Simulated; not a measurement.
All-electron atom: Hs+ in [Rn] 5f14 6d5 7s2.

Calculated with a radial shooting solver on a logarithmic mesh with Libxc functionals: scalar-relativistic Kohn-Sham, r2SCAN, spin-polarised, spherical densities, finite nucleus; open shells are filled with parallel spins first (spin-orbit coupling, left out, can overturn this in heavy ions); meta-GGA in the generalised Kohn-Sham scheme; Fermi nuclear charge, rms radius 5.97 fm (estimated from 0.836 A^(1/3) + 0.57 fm).

Energy parts (eV):
| part | energy |
|---|---|
| total | -1157309.60 |
| kinetic | 1486515.13 |
| electron-nucleus | -3042850.85 |
| Hartree | 416330.63 |
| exchange-correlation | -17304.51 |

Orbitals (lengths in bohr, moments of r in powers of bohr; <r^-3> diverges for s and p1/2):
[
 {"orbital": "1s down", "occ.": "1", "eigenvalue (eV)": "-174310.9", "<r>": "0.01051", "<r^-3>": "-", "<r^2>": "0.0001598"},
 {"orbital": "1s up", "occ.": "1", "eigenvalue (eV)": "-174310.9", "<r>": "0.01051", "<r^-3>": "-", "<r^2>": "0.0001598"},
 {"orbital": "2s up", "occ.": "1", "eigenvalue (eV)": "-34905.62", "<r>": "0.04407", "<r^-3>": "-", "<r^2>": "0.002333"},
 {"orbital": "2s down", "occ.": "1", "eigenvalue (eV)": "-34905.41", "<r>": "0.04407", "<r^-3>": "-", "<r^2>": "0.002333"},
 {"orbital": "2p up", "occ.": "3", "eigenvalue (eV)": "-26893.05", "<r>": "0.04358", "<r^-3>": "97510", "<r^2>": "0.002341"},
 {"orbital": "2p down", "occ.": "3", "eigenvalue (eV)": "-26892.86", "<r>": "0.04358", "<r^-3>": "97510", "<r^2>": "0.002341"},
 {"orbital": "3s up", "occ.": "1", "eigenvalue (eV)": "-9279.558", "<r>": "0.1146", "<r^-3>": "-", "<r^2>": "0.01509"},
 {"orbital": "3s down", "occ.": "1", "eigenvalue (eV)": "-9279.536", "<r>": "0.1146", "<r^-3>": "-", "<r^2>": "0.01509"},
 {"orbital": "3p up", "occ.": "3", "eigenvalue (eV)": "-7124.313", "<r>": "0.1231", "<r^-3>": "25300", "<r^2>": "0.01763"},
 {"orbital": "3p down", "occ.": "3", "eigenvalue (eV)": "-7124.285", "<r>": "0.1231", "<r^-3>": "25300", "<r^2>": "0.01763"},
 {"orbital": "3d up", "occ.": "5", "eigenvalue (eV)": "-5707.777", "<r>": "0.1133", "<r^-3>": "2336", "<r^2>": "0.01499"},
 {"orbital": "3d down", "occ.": "5", "eigenvalue (eV)": "-5707.662", "<r>": "0.1133", "<r^-3>": "2336", "<r^2>": "0.01499"},
 {"orbital": "4s up", "occ.": "1", "eigenvalue (eV)": "-2606.226", "<r>": "0.2448", "<r^-3>": "-", "<r^2>": "0.06765"},
 {"orbital": "4s down", "occ.": "1", "eigenvalue (eV)": "-2606.098", "<r>": "0.2448", "<r^-3>": "-", "<r^2>": "0.06765"},
 {"orbital": "4p up", "occ.": "3", "eigenvalue (eV)": "-1906.238", "<r>": "0.2716", "<r^-3>": "7230", "<r^2>": "0.08376"},
 {"orbital": "4p down", "occ.": "3", "eigenvalue (eV)": "-1906.153", "<r>": "0.2716", "<r^-3>": "7229", "<r^2>": "0.08376"},
 {"orbital": "4d up", "occ.": "5", "eigenvalue (eV)": "-1364.168", "<r>": "0.2806", "<r^-3>": "626.9", "<r^2>": "0.09045"},
 {"orbital": "4d down", "occ.": "5", "eigenvalue (eV)": "-1364.044", "<r>": "0.2806", "<r^-3>": "626.8", "<r^2>": "0.09044"},
 {"orbital": "4f up", "occ.": "7", "eigenvalue (eV)": "-846.2198", "<r>": "0.2680", "<r^-3>": "146.3", "<r^2>": "0.08291"},
 {"orbital": "4f down", "occ.": "7", "eigenvalue (eV)": "-846.0873", "<r>": "0.2679", "<r^-3>": "146.3", "<r^2>": "0.08290"},
 {"orbital": "5s up", "occ.": "1", "eigenvalue (eV)": "-654.3981", "<r>": "0.4891", "<r^-3>": "-", "<r^2>": "0.2673"},
 {"orbital": "5s down", "occ.": "1", "eigenvalue (eV)": "-653.9789", "<r>": "0.4892", "<r^-3>": "-", "<r^2>": "0.2674"},
 {"orbital": "5p up", "occ.": "3", "eigenvalue (eV)": "-425.9906", "<r>": "0.5609", "<r^-3>": "1971", "<r^2>": "0.3528"},
 {"orbital": "5p down", "occ.": "3", "eigenvalue (eV)": "-425.6598", "<r>": "0.5611", "<r^-3>": "1969", "<r^2>": "0.3530"},
 {"orbital": "5d up", "occ.": "5", "eigenvalue (eV)": "-232.1304", "<r>": "0.6372", "<r^-3>": "149.2", "<r^2>": "0.4601"},
 {"orbital": "5d down", "occ.": "5", "eigenvalue (eV)": "-231.8666", "<r>": "0.6371", "<r^-3>": "149.1", "<r^2>": "0.4598"},
 {"orbital": "6s up", "occ.": "1", "eigenvalue (eV)": "-116.7257", "<r>": "1.033", "<r^-3>": "-", "<r^2>": "1.191"},
 {"orbital": "6s down", "occ.": "1", "eigenvalue (eV)": "-115.3945", "<r>": "1.022", "<r^-3>": "-", "<r^2>": "1.165"},
 {"orbital": "6p up", "occ.": "3", "eigenvalue (eV)": "-59.3582", "<r>": "1.301", "<r^-3>": "344.8", "<r^2>": "1.900"},
 {"orbital": "6p down", "occ.": "3", "eigenvalue (eV)": "-56.2719", "<r>": "1.279", "<r^-3>": "364.8", "<r^2>": "1.837"},
 {"orbital": "5f up", "occ.": "7", "eigenvalue (eV)": "-53.7798", "<r>": "0.8036", "<r^-3>": "23.31", "<r^2>": "0.7607"},
 {"orbital": "5f down", "occ.": "7", "eigenvalue (eV)": "-53.1521", "<r>": "0.7964", "<r^-3>": "23.57", "<r^2>": "0.7441"},
 {"orbital": "7s up", "occ.": "1", "eigenvalue (eV)": "-17.0413", "<r>": "2.534", "<r^-3>": "-", "<r^2>": "7.192"},
 {"orbital": "6d up", "occ.": "5", "eigenvalue (eV)": "-15.7768", "<r>": "1.922", "<r^-3>": "13.79", "<r^2>": "4.262"},
 {"orbital": "7s down", "occ.": "1", "eigenvalue (eV)": "-14.1998", "<r>": "2.729", "<r^-3>": "-", "<r^2>": "8.368"},
 {"orbital": "6d down", "occ.": "0", "eigenvalue (eV)": "-11.7529", "<r>": "2.004", "<r^-3>": "13.43", "<r^2>": "4.730"}
]

The highest occupied level is 7s down at -14.200 eV. The electron density at the nucleus is 2.82e+07 e/bohr^3 (large components only).

The run behind this took 0.26 s of wall time on one thread (processor not recorded).
